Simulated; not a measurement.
Reactions of C₂H₉FSi₂ (`C[SiH2][SiH2]CF`).

Computed with an electronic-structure code on PBE0-D4/def2-TZVP structures; ΔE is electronic, products minus reactants. CCSD(T)/CBS adds triple-zeta CCSD(T) − MP2 to the extrapolated MP2 energy (def2 sets, frozen cores). This one scheme is used for every species. Functionals use def2-TZVPP. B3LYP here is the variant with VWN-RPA as its local correlation; programs differ in this. For Se outer-core shells are correlated without core-valence functions, which leaves a few kJ/mol of doubt a bond. Scalar relativity is left out up to krypton. Each species was taken in one conformer, which may not be the lowest. Close contacts that the SMILES don't draw, and that count in the energies: Al···F 2.01 Å in `FC[SiH2][NH][AlH2]`; F···B 1.84 Å in `B[SiH2][SiH2]CF`.

```tsv
reaction	PBE0-D4 (kcal/mol)	B3LYP-D4 (kcal/mol)	CCSD/CBS(def2) (kcal/mol)	ωB97X-V (kcal/mol)
`C[SiH2][SiH2]CF` + `SBBCl` → `FC[SiH2]BS` + `C[SiH2]BCl`	5.6	5.6	4.8	5.3
`C[SiH2][SiH2]CF` + H₂Se → `C[SiH2][SiH2][SeH]` + `CF`	-21.2	-20.2	-21.3	-19.6
`C[SiH2][SiH2]CF` + `OC(F)F` → `C[SiH2]OC(F)F` + `FC[SiH3]`	-16.2	-20.3	-21.4	-20.2
`C[SiH2][SiH2]CF` + `[NH2][AlH2]` → `FC[SiH2][NH][AlH2]` + `C[SiH3]`	-15.3	-17.7	-19.9	-18.8
`C[SiH2][SiH2]CF` + `CNC` → `C[SiH2]N(C)C` + `FC[SiH3]`	-8.2	-11.2	-11.7	-10.7
`C[SiH2][SiH2]CF` + `FB(S)O[SiH3]` → `C[SiH2]B(F)S` + `FC[SiH2]O[SiH3]`	11.7	9.7	8.9	9.8
`C[SiH2][SiH2]CF` + `B[SiH2]C(N)O` → `B[SiH2][SiH2]CF` + `C[SiH2]C(N)O`	-10.9	-9.5	-8.7	-10.0
`C[SiH2][SiH2]CF` + H₂S → CH₃SH + `FC[SiH2][SiH3]`	12.5	12.3	12.6	12.2
`C[SiH2][SiH2]CF` → `C[SiH2]CF` + `[SiH2]`	60.5	55.0	54.2	58.3
`C[SiH2][SiH2]CF` → `CC(F)[SiH2][SiH3]`	6.3	6.2	6.0	5.7
```

(1) Give the CCSD(T)/CBS values in the same order. (Best estimate.)

Largest T1 diagnostic: 0.015, for `SBBCl`.

Results:

(1) The program gave: 4.6, -21.3, -20.6, -19.8, -11.4, 9.0, -10.2, 12.8, 55.6, 6.0 kcal/mol.

Wall times of runs on species here (3 to 16 atoms): PBE0-D4/def2-TZVPP single point (27 runs), 0.25 to 4.5 s each on 2 to 4 threads, plus one NVIDIA H100 GPU for one of the runs; CCSD(T)/def2-TZVPP single point (27 runs), 0.3 s to 15 min each on 2 to 4 threads, plus one NVIDIA H100 GPU for one of the runs. They ran on various AMD EPYC, Arm Neoverse and Intel Xeon processors (where recorded). Some hosts and some GPUs were shared with other jobs. The program was a development build.
